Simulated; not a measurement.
Consider the hydrogenolysis of a B–B bond: `CB(N)B(O)Cl` + H₂ → `OBCl` + `CBN`.

Gas-phase electronic energies from the program, PBE0-D4/def2-TZVP geometries. CBS: MP2 limit from def2 TZ/QZ plus the TZ coupled-cluster correction, frozen cores. This one scheme is used for every species. DFT in def2-TZVPP. Each species was taken in one conformer, which may not be the lowest.

```csv
level,ΔE (kJ/mol)
PBE-D4,-30.2
ωB97M-V,-41.1
r2SCAN,-37.8
r2SCAN0,-42.9
```

(1) What does CCSD(T)/CBS give? (Estimate.)

(2) What do rigid-rotor, harmonic-oscillator terms from PBE0-D4/def2-TZVP frequencies (298.15 K, 1 bar) make of the CCSD(T)/CBS value? (An estimate is asked.)

Largest T1 diagnostic among the species: 0.013.

Answers

(1) The calculation gave: -37.2 kJ/mol. The listed levels differ from it by 7.0, -3.9, -0.6, -5.7 kJ/mol.

(2) The calculation gave: ΔZPE = +16.3 kJ/mol, ΔH = -26.7 kJ/mol, ΔS = 35 J/(mol·K), ΔG = -37.2 kJ/mol. Modes under 50 cm⁻¹ make the entropy rough.

From PBE to PBE0 (25 % exact exchange), in def2-TZVPP and without D4, ΔE moves by −5.2 kJ/mol. The D4 term adds +12.7 kJ/mol with B3LYP and +7.2 kJ/mol with PBE0; it sums over pairs of atoms, weighted by their polarisabilities, and B3LYP, whose exchange is more repulsive, gets the larger term. At CCSD(T), def2-SVP lies −5.3 kJ/mol from the extrapolated value and def2-TZVPP −1.7 kJ/mol.

B3LYP here is the variant with VWN-RPA as its local correlation; programs differ in this.

CCSD(T)/CBS has its own doubt, a few kJ/mol and more with outer-core shells, so smaller differences from it don't rank the levels.

Wall times of runs on species here (2 to 12 atoms): CCSD(T)/def2-SVP single point (4 runs), 0.1 to 9.5 s each; PBE0-D4/def2-TZVPP single point (4 runs), 0.05 to 3.8 s each; B97M-V/def2-TZVPP single point (4 runs), 0.15 to 11 s each; wB97M-V/def2-TZVPP single point (4 runs), 0.15 to 14 s each; CCSD(T)/def2-TZVPP single point (4 runs), 0.1 s to 5.2 min each; PBE0-D4/def2-TZVP vibrational analysis (4 runs), 0.15 s to 3.6 min each. They ran on 2 to 4 threads (processor not recorded). The program was a development build.
